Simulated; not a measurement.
Consider the redistribution: `CO[Si](O)(Cl)Cl` + `[OH][Ga]([Br])[O][SiH3]` → `O[Si](Cl)(Cl)O[SiH3]` + `C[O][Ga]([OH])[Br]`.

Isolated molecules relaxed with PBE0-D4/def2-TZVP; ΔE leaves out vibrations. CBS: MP2 limit from def2 TZ/QZ plus the TZ coupled-cluster correction, frozen cores. For Br, Ga outer-core shells are correlated without core-valence functions, which leaves a few kJ/mol of doubt a bond. Scalar relativity is left out up to krypton. One conformer a species, not always the lowest.

`CO[Si](O)(Cl)Cl`:

```xyz
10

C    -0.547   -1.555   -0.111
O     0.464   -0.567   -0.066
Si    0.238    1.030   -0.055
O     1.662    1.785    0.042
Cl   -0.973    1.515    1.520
Cl   -0.654    1.665   -1.762
H    -1.120   -1.482   -1.040
H    -0.062   -2.529   -0.068
H    -1.228   -1.457    0.739
H     2.220    1.595    0.799
```

`[OH][Ga]([Br])[O][SiH3]`:

```xyz
9

O     1.055    1.387   -2.398
Ga    0.379    1.166   -0.781
Br   -0.068    2.959    0.514
O     0.068   -0.475   -0.210
Si   -0.524   -1.217    1.126
H     1.201    0.551   -2.849
H     0.177   -2.517    1.288
H    -0.306   -0.389    2.342
H    -1.982   -1.464    0.970
```

`O[Si](Cl)(Cl)O[SiH3]`:

Cartesian coordinates in Å:
```
O 0.953 1.797 1.358
Si 0.743 0.929 0.011
Cl 0.064 2.099 -1.513
Cl 2.500 0.097 -0.605
O -0.322 -0.212 0.353
Si -1.185 -1.526 -0.134
H 1.562 2.537 1.332
H -1.969 -1.997 1.030
H -0.255 -2.587 -0.591
H -2.092 -1.137 -1.241
```

`C[O][Ga]([OH])[Br]`:

Z-matrix (Å, degrees):
```
C
O 1 1.409
H 1 1.096 2 113.1
H 1 1.094 2 109.5 3 120.7
H 1 1.094 2 109.5 3 -120.7
Ga 2 1.767 1 124.4 3 0.6
Br 6 2.265 2 121.2 1 -0.0
O 6 1.768 2 119.0 1 180.0
H 8 0.961 6 112.2 2 -0.0
```

```csv
species,CCSD(T)/CBS(def2) energy (Eh)
`CO[Si](O)(Cl)Cl`,-1399.64828
`[OH][Ga]([Br])[O][SiH3]`,-4939.25159
`O[Si](Cl)(Cl)O[SiH3]`,-1650.72755
`C[O][Ga]([OH])[Br]`,-4688.17187
```

**Question.** Work out ΔE.

**Answer.** ΔE = (-1650.72755) + (-4688.17187) − (-1399.64828) − (-4939.25159) = 0.00045 Eh = +1.2 kJ/mol.

Largest T1 diagnostic among the species: 0.012.

Wall times of runs on species here (9 to 10 atoms): PBE0-D4/def2-TZVP relaxation (4 runs), 17 to 68 s each; PBE0-D4/def2-TZVP vibrational analysis (2 runs), 56 s to 9.2 min each. They ran on one NVIDIA H100 GPU, with 2 threads of AMD EPYC 7R13 (where recorded). Some hosts and some GPUs were shared, and the program was a development build.
